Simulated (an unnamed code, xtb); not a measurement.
**Isomers of CH4AuNSi in order of energy**

13 gas-phase structures of CH4AuNSi, found in a search over its isomers (lower ones may exist). Each was relaxed with GFN2-xTB; where two conformers were screened, the lower at r2SCAN-D4/def2-SVP is listed:

A. `C/N=[SiH]\[Au]`, a singlet
B. `[H]/N=C\[SiH2][Au]`, a singlet
C. `C/N=[SiH]/[Au]`, a singlet
D. `C/[SiH]=[N]/[Au]`, a singlet
E. `[SiH3]/N=[CH]/[Au]`, a singlet
F. `C=[Si](N)[Au]`, a singlet
G. `[H]/N=[Si](/C)[Au]`, a singlet
H. `[SiH3]/N=[CH]\[Au]`, a singlet
I. `C=N[SiH2][Au]`, a singlet
J. `[SiH2]=N[CH2][Au]`, a singlet
K. `[H]/N=[SiH]\[CH2][Au]`, a singlet
L. `C/[SiH]=[N]\[Au]`, a singlet
M. a singlet given by its coordinates

M (Å):

```tsv
atom	x (Å)	y (Å)	z (Å)
C	-1.4183	1.8732	-0.4086
Au	0.9550	-1.9616	-0.6514
N	-1.2819	0.7440	0.1106
Si	-0.7958	-0.8221	0.3553
H	2.0525	-2.7984	-1.2471
H	-1.8086	-1.1310	1.3737
H	-2.0476	2.0346	-1.2820
H	-0.9537	2.7556	0.0264
```

Close contacts (Å): C1–N3 1.25, Au2–Si4 2.32, N3–Si4 1.66, C1–H7 1.09, C1–H8 1.09, Au2–H5 1.50, Si4–H6 1.47.

Task: Which do you expect lowest at r2SCAN-D4/def2-SVP, and how would the others follow?

Result: Calculated order at r2SCAN-D4/def2-SVP: G (0.0), I (18.2), F (37.2), B (69.3), A (73.0), C (97.8), H (98.8), M (112.6), E (113.1), K (157.0), L (185.2), D (188.5), J (213.3) kJ/mol. Less than 1 kcal/mol parts B and A; C and H; M and E; L and D, so the order within those pairs means little.

Energies above the lowest of each column, in kJ/mol; the last columns are at B3LYP-D3(BJ)/def2-SVP geometries and were run for some of them only (a dash: not run or not comparable):

| structure | GFN2-xTB | r2SCAN-D4/def2-SVP | B3LYP-D3(BJ)/def2-SVP | CCSD(T)/def2-TZVP |
| --- | --- | --- | --- | --- |
| G | 6.6 | 0.0 | 1.1 | 0.0 |
| I | 34.0 | 18.2 | 0.0 | 19.6 |
| F | 121.8 | 37.2 | 31.3 | 30.1 |
| B | 121.8 | 69.3 | 53.4 | – |
| A | 0.0 | 73.0 | 64.7 | – |
| C | 10.4 | 97.8 | – | – |
| H | 124.4 | 98.8 | – | – |
| M | 71.7 | 112.6 | – | – |
| E | 126.5 | 113.1 | – | – |
| K | 132.8 | 157.0 | – | – |
| L | 134.3 | 185.2 | – | – |
| D | 131.7 | 188.5 | – | – |
| J | 117.3 | 213.3 | – | – |

CCSD(T)/def2-TZVP puts G lowest of those it was run on; GFN2-xTB picks A. Flexible structures stand in one conformer each, not always the lowest. Frequencies (B3LYP-D3(BJ)/def2-SVP) were run for F, G, I alone. Large T1 diagnostics make some coupled-cluster values less sure. Atoms past krypton carry core potentials in the def2 sets, without spin–orbit terms.

Over these structures GFN2-xTB departs from r2SCAN-D4/def2-SVP by 46.9 kJ/mol on average once a common shift is removed. The r2SCAN-D4/def2-SVP energy: about 1.8 s on a shared host (unnamed code).

Hardware used for the timed runs behind this: 2 threads of Arm Neoverse V2. The machines were shared with other jobs. The unnamed code was a development build.
